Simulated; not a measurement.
Fm, configuration [Rn] 5f12 7s1 6d1 (not the ground configuration). All-electron calculation, Dirac Kohn-Sham, PBE, spin-unpolarised, spherical densities, finite nucleus; open shells fill j = l - 1/2 first; Fermi nuclear charge, rms radius 5.89 fm (estimated from 0.836 A^(1/3) + 0.57 fm). Program: a radial shooting solver on a logarithmic mesh with Libxc functionals.

Unscreened Slater integrals over Kohn-Sham orbitals (cm^-1). Large and small components are both included. Empty in this configuration: 6d5/2.

F0(6d3/2,6d3/2): 50586
F2(6d3/2,6d3/2): 23017
F0(6d3/2,5f7/2): 70715
F2(6d3/2,5f7/2): 17001
G3(6d3/2,5f7/2): 6897.4
G5(6d3/2,5f7/2): 5017.2
F0(6d3/2,7s1/2): 50281
G2(6d3/2,7s1/2): 21427
F0(6d3/2,5f5/2): 71025
F2(6d3/2,5f5/2): 16346
G1(6d3/2,5f5/2): 8860.1
G3(6d3/2,5f5/2): 6214.9
F0(6d3/2,6d5/2): 45490
F2(6d3/2,6d5/2): 20132
G2(6d3/2,6d5/2): 20001
G4(6d3/2,6d5/2): 12367
F0(5f7/2,5f7/2): 175260
F2(5f7/2,5f7/2): 84917
F4(5f7/2,5f7/2): 54939
F6(5f7/2,5f7/2): 40183
F0(5f7/2,7s1/2): 65409
G3(5f7/2,7s1/2): 3368.3
F0(5f7/2,5f5/2): 178860
F2(5f7/2,5f5/2): 86913
F4(5f7/2,5f5/2): 56312
G2(5f7/2,5f5/2): 86760
G4(5f7/2,5f5/2): 56234
G6(5f7/2,5f5/2): 41163
F0(5f7/2,6d5/2): 59931
F2(5f7/2,6d5/2): 12238
F4(5f7/2,6d5/2): 5664.0
G1(5f7/2,6d5/2): 6627.7
G3(5f7/2,6d5/2): 4545.3
G5(5f7/2,6d5/2): 3309.6
F0(7s1/2,7s1/2): 50952
F0(7s1/2,5f5/2): 65622
G3(7s1/2,5f5/2): 3005.2
F0(7s1/2,6d5/2): 45587
G2(7s1/2,6d5/2): 19597
F0(5f5/2,5f5/2): 182640
F2(5f5/2,5f5/2): 89110
F4(5f5/2,5f5/2): 57842
F0(5f5/2,6d5/2): 60136
F2(5f5/2,6d5/2): 11699
F4(5f5/2,6d5/2): 5286.7
G1(5f5/2,6d5/2): 5711.9
G3(5f5/2,6d5/2): 4043.5
G5(5f5/2,6d5/2): 2976.6
F0(6d5/2,6d5/2): 41437
F2(6d5/2,6d5/2): 18260
F4(6d5/2,6d5/2): 11223

Time and hardware: the run behind this took 0.22 s of wall time on one thread (processor not recorded).
